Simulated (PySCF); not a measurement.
BCl2FH2O, neutral, multiplicity 1. Atoms are numbered in the order given.

```xyz
7

B      0.1806     0.1976    -0.1149
F      0.9683     0.9699    -0.8984
Cl     1.0413    -0.7927     1.1079
Cl    -1.1839    -0.6301    -1.0066
O     -0.6666     1.3643     0.7533
H     -1.5718     1.3303     0.3990
H     -0.2875     2.2250     0.5127
```

Geometry: PBE0-D3(BJ)/def2-SVP.

All values below come from PBE0-D3(BJ)/def2-SVP (PySCF).

Frequencies are harmonic and unscaled.

```tsv
mode	ν (cm⁻¹)	IR (km/mol)	Raman (Å⁴/amu)	depolarisation	moving atoms (share of kinetic energy)
1	121	53.5	1.7	0.74	H 91 %
2	222	5.7	1.4	0.68	Cl 60 %, O 16 %, F 14 %
3	245	7.3	0.7	0.67	O 41 %, Cl 27 %, F 18 %, H 12 %
4	317	7.2	1.3	0.64	Cl 30 %, O 26 %, F 22 %, H 12 %, B 10 %
5	355	4.8	1.3	0.75	F 33 %, Cl 33 %, O 28 %
6	367	3.5	1.2	0.75	F 36 %, O 27 %, Cl 26 %, H 10 %
7	483	35.9	3.8	0.06	Cl 34 %, B 27 %, F 23 %, O 12 %
8	604	309.2	2.5	0.33	B 59 %, H 18 %, Cl 16 %
9	659	175.6	1.9	0.35	H 61 %, O 15 %, B 15 %
10	789	62.6	2.5	0.72	H 53 %, B 17 %, F 16 %, O 11 %
11	972	402.0	1.0	0.73	B 66 %, H 24 %
12	1227	296.6	0.2	0.56	B 69 %, F 25 %
13	1583	101.9	5.6	0.70	H 93 %
14	3739	84.5	73.8	0.09	H 96 %
15	3847	212.2	28.5	0.63	H 93 %
```
